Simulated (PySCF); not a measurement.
A calculated (r2SCAN0, PySCF 2.14, ANO-RCC-VTZP, scalar relativity by spin-free X2C-1e) atom or ion has these occupied shells.

| shell | electrons | orbital energy (eV) | rms radius, mean of both spins (bohr) |
| --- | --- | --- | --- |
| 1s α | 1 | -93144.4 | 0.0175 |
| 1s β | 1 | -93144.3 | 0.0175 |
| 2s α | 1 | -16897.5 | 0.0706 |
| 2s β | 1 | -16897.5 | 0.0706 |
| 2p α | 3 | -14500.1 | 0.0654 |
| 2p β | 3 | -14500.1 | 0.0654 |
| 3s α | 1 | -4153.0 | 0.180 |
| 3s β | 1 | -4153.0 | 0.180 |
| 3p α | 3 | -3462.0 | 0.183 |
| 3p β | 3 | -3462.0 | 0.183 |
| 3d α | 5 | -2739.6 | 0.168 |
| 3d β | 5 | -2739.6 | 0.168 |
| 4s α | 1 | -1004.5 | 0.393 |
| 4s β | 1 | -1004.4 | 0.393 |
| 4p α | 3 | -775.00 | 0.420 |
| 4p β | 3 | -774.95 | 0.420 |
| 4d α | 5 | -504.12 | 0.445 |
| 4d β | 5 | -504.08 | 0.445 |
| 4f α | 7 | -211.33 | 0.468 |
| 4f β | 7 | -211.29 | 0.468 |
| 5s α | 1 | -209.56 | 0.862 |
| 5s β | 1 | -209.43 | 0.862 |
| 5p α | 3 | -143.22 | 0.977 |
| 5p β | 3 | -143.12 | 0.977 |
| 5d α | 5 | -65.550 | 1.24 |
| 5d β | 5 | -65.389 | 1.24 |
| 6s α | 1 | -45.670 | 2.06 |
| 6s β | 1 | -44.377 | 2.06 |
| 6p α | 1 | -31.994 | 2.54 |

Task: Name the element and its charge.

Result: Po³⁺ (polonium, charge +3), in [Xe] 4f14 5d10 6s2 6p1, 2P determinant.
